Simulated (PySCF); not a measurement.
Ionisation energy of No⁵⁶⁺ by level of theory

No⁵⁶⁺ [Kr] 4d10 → No⁵⁷⁺ [Kr] 4d9 [4d3/2^4 4d5/2^5, M_J = 5/2], as a difference of total energies. Calculation: PySCF 2.14, in an even-tempered Gaussian basis (16 s from 9.2 bohr⁻², ratio 2.8; 14 p from 12 bohr⁻², ratio 2.8; 9 d from 12 bohr⁻², ratio 2.8; 3 f from 52 bohr⁻², ratio 3); the two-component X2C-1e Hamiltonian. Correlated levels: [Ar] 3d10 frozen; the 88 highest virtual spinors dropped. "Screened" scales the spin-orbit matrix elements by Boettger's factors to mimic the two-electron term; Breit and QED terms are absent.

```csv
method,ionisation energy (eV)
GHF (spin-free),3666.1
GMP2 (spin-free),3666.6
GHF (screened spin-orbit),3625.5
GMP2 (screened spin-orbit),3626.0
```

Breit and QED terms and the two-electron picture change are absent.

The spin-free rows lack the spin-orbit shift.

For comparison: 3627 ± 5 eV (theoretical estimate listed by NIST; NIST Atomic Spectra Database, ionization energies).
